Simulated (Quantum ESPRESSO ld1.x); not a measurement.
Problem. Rn+, configuration [Hg] 6p5. All-electron calculation, scalar-relativistic Kohn-Sham, PW91, spin-unpolarised, spherical densities, point nucleus. Program: ld1.x of Quantum ESPRESSO 7.5. Some entries of the table are withheld. Estimate them.

| orbital | occ. | eigenvalue (eV) | r(max) (bohr) | <r^2> (bohr^2) |
|---|---|---|---|---|
| 1s | 2 | -98669.7 | 0.009115 | 0.0003147 |
| 2s | 2 | -17975.0 | 0.05338 | 0.004746 |
| 2p | 6 | -15236.7 | 0.04490 | 0.004118 |
| 3s | 2 | -4415.49 | 0.1507 | 0.03045 |
| 3p | 6 | -3641.60 | 0.1519 | 0.03196 |
| 3d | 10 | -2901.89 | 0.1239 | 0.02651 |
| 4s | 2 | -1059.82 | (1) | 0.1434 |
| 4p | 6 | -806.555 | 0.3577 | 0.1654 |
| 4d | 10 | -528.873 | 0.3621 | 0.1832 |
| 4f | 14 | (2) | 0.3207 | 0.1962 |
| 5s | 2 | -211.162 | (3) | 0.6605 |
| 5p | 6 | -137.250 | 0.8006 | 0.8517 |
| 5d | 10 | -55.6847 | 0.9347 | 1.323 |
| 6s | 2 | (4) | 1.638 | 3.778 |
| 6p | 5 | -16.0064 | 2.022 | 6.242 |

Solution. 
(1) 4s r(max) (bohr): 0.3373
(2) 4f eigenvalue (eV): -226.226
(3) 5s r(max) (bohr): 0.7193
(4) 6s eigenvalue (eV): -30.8661

Run time: the calculation behind this took 0.77 s of wall time on one thread (processor not recorded).
